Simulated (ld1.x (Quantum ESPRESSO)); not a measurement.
**revPBE TM semilocal dataset for At (Z = 85), scalar-relativistic all-electron reference.**

Input for ld1.x (Quantum ESPRESSO) 7.5:

```
&input
   title='At', zed=85., rel=1, dft='REVPBE', iswitch=3,
   config='[Xe] 4f14 5d10 6s2 6p3 6d-2',
   nld=3, rlderiv=2.40, eminld=-5.0, emaxld=5.0, deld=0.02
 /
 &inputp
   pseudotype=1, tm=.true., lloc=1,
   nlcc=.true., rcore=0.90,
   file_pseudopw='At.pp', file_wfcaegen='ae.wfc', file_wfcncgen='nc.wfc'
 /
3
6S  1  0   2.00   0.00  1.50  1.50  0.0
6D  3  2  -2.00   0.45  2.10  2.10  0.0
6P  2  1   3.00   0.00  2.20  2.20  0.0
 &test
   configts(1)='6s2 6p3'
 /
```

Command:

```bash
ld1.x < At.in > At.out
```

Resulting log (shortened: banner, matrices, multipoles, cross overlaps and the repeated all-electron block are left out):

```
Program LD1 v.7.5
     --------------------------- All-electron run ----------------------------

     At
     scalar relativistic calculation

     atomic number is 85.00
     dft =REVPBE   lsd =0 sic =0 latt =0  beta=0.20 tr2=1.0E-14
     Exchange-correlation= REVPBE
                           (   1   4   4   4   0   0   0)
     mesh =1285 r(mesh) = 100.21809 a.u. xmin = -7.00 dx = 0.01250
     1 Ry =  13.60569312 eV, c = 137.03599908

     n l     nl                  e(Ry)          e(Ha)          e(eV)
     1 0     1S 1( 2.00)     -7053.3930     -3526.6965    -95966.3013
     2 0     2S 1( 2.00)     -1279.8532      -639.9266    -17413.2893
     2 1     2P 1( 6.00)     -1088.2521      -544.1260    -14806.4240
     3 0     3S 1( 2.00)      -313.3395      -156.6697     -4263.2006
     3 1     3P 1( 6.00)      -259.0031      -129.5015     -3523.9165
     4 0     4S 1( 2.00)       -74.8848       -37.4424     -1018.8596
     4 1     4P 1( 6.00)       -57.0975       -28.5488      -776.8512
     3 2     3D 1(10.00)      -206.2489      -103.1245     -2806.1599
     5 0     5S 1( 2.00)       -15.1133        -7.5566      -205.6268
     5 1     5P 1( 6.00)        -9.9904        -4.9952      -135.9263
     4 2     4D 1(10.00)       -37.3295       -18.6648      -507.8940
     4 3     4F 1(14.00)       -15.7041        -7.8521      -213.6653
     5 2     5D 1(10.00)        -4.3084        -2.1542       -58.6185
     6 0     6S 1( 2.00)        -2.7321        -1.3660       -37.1717
     6 1     6P 1( 3.00)        -1.6907        -0.8454       -23.0032

     final scf error:  7.2E-15 reached in  26 iterations

     Etot =  -45734.611461 Ry,  -22867.305730 Ha, -622251.088633 eV

     Ekin =   52288.321390 Ry,   26144.160695 Ha,  711418.854749 eV
     Encl = -114520.070215 Ry,  -57260.035108 Ha,-1558124.931773 eV
     Eh   =   17319.123910 Ry,    8659.561955 Ha,  235638.685083 eV
     Exc  =    -821.986546 Ry,    -410.993273 Ha,  -11183.696691 eV

     normalization and overlap integrals

     s(1S/1S) =  1.000000  <r> =   0.0153  <r2> =    0.0003  r(max) =   0.0093
     s(2S/2S) =  1.000000  <r> =   0.0643  <r2> =    0.0049  r(max) =   0.0541
     s(2P/2P) =  1.000000  <r> =   0.0588  <r2> =    0.0042  r(max) =   0.0454
     s(3S/3S) =  1.000000  <r> =   0.1658  <r2> =    0.0315  r(max) =   0.1526
     s(3P/3P) =  1.000000  <r> =   0.1685  <r2> =    0.0329  r(max) =   0.1545
     s(4S/4S) =  1.000000  <r> =   0.3632  <r2> =    0.1488  r(max) =   0.3438
     s(4P/4P) =  1.000000  <r> =   0.3884  <r2> =    0.1713  r(max) =   0.3614
     s(3D/3D) =  1.000000  <r> =   0.1528  <r2> =    0.0273  r(max) =   0.1265
     s(5S/5S) =  1.000000  <r> =   0.7885  <r2> =    0.6956  r(max) =   0.7370
     s(5P/5P) =  1.000000  <r> =   0.8947  <r2> =    0.9004  r(max) =   0.8248
     s(4D/4D) =  1.000000  <r> =   0.4064  <r2> =    0.1903  r(max) =   0.3706
     s(4F/4F) =  1.000000  <r> =   0.4177  <r2> =    0.2071  r(max) =   0.3270
     s(5D/5D) =  1.000000  <r> =   1.1175  <r2> =    1.4311  r(max) =   0.9703
     s(6S/6S) =  1.000000  <r> =   1.8842  <r2> =    3.9725  r(max) =   1.6818
     s(6P/6P) =  1.000000  <r> =   2.3540  <r2> =    6.2307  r(max) =   2.0800

     ------------------------ End of All-electron run ------------------------

     --------------------- Generating NC pseudopotential ---------------------

      Generating local pot.: lloc=1, matching radius rcloc =   2.2000

      Computing core charge for nlcc:

       r > 0.90 : true rho core
       r < 0.90 : rho core = a sin(br)/r    a=  38.70  b=   2.56

      Integrated core pseudo-charge :  24.23

      Wfc   6S  rcut= 1.503  Using Troullier-Martins method

      Wfc   6D  rcut= 2.080  Using Troullier-Martins method

     ------------------- End of pseudopotential generation -------------------

     Computing logarithmic derivative in   2.40156
     Computing logarithmic derivative in   2.40156
     Computing the partial wave expansion
     R is outside the sphere for l=    0 j= 0.00
       no projector for channel:   1
     R is outside the sphere for l=    2 j= 0.00

     ---------------------- Testing the pseudopotential ----------------------

     At
     scalar relativistic calculation

     atomic number is 85.00   valence charge is  7.00
     dft =REVPBE   lsd =0 sic =0 latt =0  beta=0.20 tr2=1.0E-14
     mesh =1285 r(mesh) = 100.21809 xmin = -7.00 dx = 0.01250

     n l     nl             e AE (Ry)        e PS (Ry)    De AE-PS (Ry)
     1 0     6S   1( 2.00)       -2.73207       -2.73207        0.00000
     2 1     6P   1( 3.00)       -1.69070       -1.69071        0.00000

     eps = 1.5E-15  iter =  9

     Etot =  -45734.611461 Ry,  -22867.305730 Ha, -622251.088633 eV
     Etotps =   -72.993418 Ry,     -36.496709 Ha,    -993.126049 eV

     Ekin =       4.872611 Ry,       2.436305 Ha,      66.295249 eV
     Encl =     -29.941745 Ry,     -14.970873 Ha,    -407.378197 eV
     Ehrt =      10.339001 Ry,       5.169500 Ha,     140.669270 eV
     Ecxc =     -57.134301 Ry,     -28.567150 Ha,    -777.351760 eV
     (Ecc =     -52.693586 Ry,     -26.346793 Ha,    -716.932761 eV)
     Epseu=      -1.128984 Ry,      -0.564492 Ha,     -15.360611 eV

     ---------------------- End of pseudopotential test ----------------------
```

Generation and configuration tests took about 3.2 s on one core of a shared server CPU.

Transferability test of the new file with ld1.x, input:

```
&input
   title='At', zed=85., rel=1, dft='REVPBE', iswitch=2,
   config='[Xe] 4f14 5d10 6s2 6p3 6d-2'
 /
 &test
   file_pseudo='At.pp', nconf=8,
   configts(1)='6s2 6p3',
   configts(2)='6s2 6p5',
   configts(3)='6s2 6p4',
   configts(4)='6s2 6p2',
   configts(5)='6s2 6p1',
   configts(6)='6s1 6p5',
   configts(7)='6s1 6p6',
   configts(8)='6s2 6p5.3'
 /
```

```bash
ld1.x < At.test.in > At.test.out
```

Pseudopotential blocks of its output, shortened (energy terms left out):

```
     ---------------------- Testing the pseudopotential ----------------------

     n l     nl             e AE (Ry)        e PS (Ry)    De AE-PS (Ry)
     1 0     6S   1( 2.00)       -2.73207       -2.73207        0.00000
     2 1     6P   1( 3.00)       -1.69070       -1.69071        0.00000

     eps = 8.8E-15  iter = 11

     Etot =  -45734.611461 Ry,  -22867.305730 Ha, -622251.088633 eV
     Etotps =   -72.993419 Ry,     -36.496710 Ha,    -993.126065 eV

     ---------------------- End of pseudopotential test ----------------------

          ---------------------- Testing the pseudopotential ----------------------

     n l     nl             e AE (Ry)        e PS (Ry)    De AE-PS (Ry)
     1 0     6S   1( 2.00)       -1.41913       -1.41708       -0.00206
     2 1     6P   1( 5.00)       -0.48634       -0.48580       -0.00054

     eps = 8.4E-15  iter = 16

     Etot =  -45736.748328 Ry,  -22868.374164 Ha, -622280.162199 eV
     Etotps =   -75.129988 Ry,     -37.564994 Ha,   -1022.195564 eV
     dEtot_ae =      -2.136868 Ry
     dEtot_ps =      -2.136569 Ry,   Delta E=      -0.000299 Ry

     ---------------------- End of pseudopotential test ----------------------

          ---------------------- Testing the pseudopotential ----------------------

     n l     nl             e AE (Ry)        e PS (Ry)    De AE-PS (Ry)
     1 0     6S   1( 2.00)       -2.04353       -2.04158       -0.00195
     2 1     6P   1( 4.00)       -1.05927       -1.05838       -0.00089

     eps = 5.9E-15  iter = 11

     Etot =  -45735.981552 Ry,  -22867.990776 Ha, -622269.729680 eV
     Etotps =   -74.363616 Ry,     -37.181808 Ha,   -1011.768544 eV
     dEtot_ae =      -1.370092 Ry
     dEtot_ps =      -1.370197 Ry,   Delta E=       0.000105 Ry

     ---------------------- End of pseudopotential test ----------------------

          ---------------------- Testing the pseudopotential ----------------------

     n l     nl             e AE (Ry)        e PS (Ry)    De AE-PS (Ry)
     1 0     6S   1( 2.00)       -3.46932       -3.47425        0.00493
     2 1     6P   1( 2.00)       -2.36707       -2.37033        0.00326

     eps = 1.6E-15  iter =  9

     Etot =  -45732.586930 Ry,  -22866.293465 Ha, -622223.543491 eV
     Etotps =   -70.966476 Ry,     -35.483238 Ha,    -965.548098 eV
     dEtot_ae =       2.024531 Ry
     dEtot_ps =       2.026943 Ry,   Delta E=      -0.002413 Ry

     ---------------------- End of pseudopotential test ----------------------

          ---------------------- Testing the pseudopotential ----------------------

     n l     nl             e AE (Ry)        e PS (Ry)    De AE-PS (Ry)
     1 0     6S   1( 2.00)       -4.24546       -4.25974        0.01428  !
     2 1     6P   1( 1.00)       -3.07994       -3.09025        0.01031  !

     eps = 6.4E-15  iter =  7

     Etot =  -45729.867636 Ry,  -22864.933818 Ha, -622186.545612 eV
     Etotps =   -68.239368 Ry,     -34.119684 Ha,    -928.443897 eV
     dEtot_ae =       4.743825 Ry
     dEtot_ps =       4.754052 Ry,   Delta E=      -0.010227 Ry

     ---------------------- End of pseudopotential test ----------------------

          ---------------------- Testing the pseudopotential ----------------------

     n l     nl             e AE (Ry)        e PS (Ry)    De AE-PS (Ry)
     1 0     6S   1( 1.00)       -2.11666       -2.12063        0.00397
     2 1     6P   1( 5.00)       -1.11256       -1.11253       -0.00002

     eps = 6.3E-15  iter = 12

     Etot =  -45734.987468 Ry,  -22867.493734 Ha, -622256.204473 eV
     Etotps =   -73.367930 Ry,     -36.683965 Ha,    -998.221536 eV
     dEtot_ae =      -0.376007 Ry
     dEtot_ps =      -0.374510 Ry,   Delta E=      -0.001497 Ry

     ---------------------- End of pseudopotential test ----------------------

          ---------------------- Testing the pseudopotential ----------------------

     n l     nl             e AE (Ry)        e PS (Ry)    De AE-PS (Ry)
     1 0     6S   1( 1.00)       -1.48796       -1.49100        0.00304
     2 1     6P   1( 6.00)       -0.53255       -0.53227       -0.00028

     eps = 6.9E-15  iter = 11

     Etot =  -45735.804287 Ry,  -22867.902144 Ha, -622267.317868 eV
     Etotps =   -74.184915 Ry,     -37.092457 Ha,   -1009.337185 eV
     dEtot_ae =      -1.192827 Ry
     dEtot_ps =      -1.191495 Ry,   Delta E=      -0.001331 Ry

     ---------------------- End of pseudopotential test ----------------------

          ---------------------- Testing the pseudopotential ----------------------

     n l     nl             e AE (Ry)        e PS (Ry)    De AE-PS (Ry)
     1 0     6S   1( 2.00)       -1.24816       -1.24628       -0.00188
     2 1     6P   1( 5.30)       -0.32917       -0.32883       -0.00034

     eps = 4.6E-15  iter = 19

     Etot =  -45736.870405 Ry,  -22868.435202 Ha, -622281.823134 eV
     Etotps =   -75.251987 Ry,     -37.625993 Ha,   -1023.855437 eV
     dEtot_ae =      -2.258944 Ry
     dEtot_ps =      -2.258567 Ry,   Delta E=      -0.000377 Ry

     ---------------------- End of pseudopotential test ----------------------
```
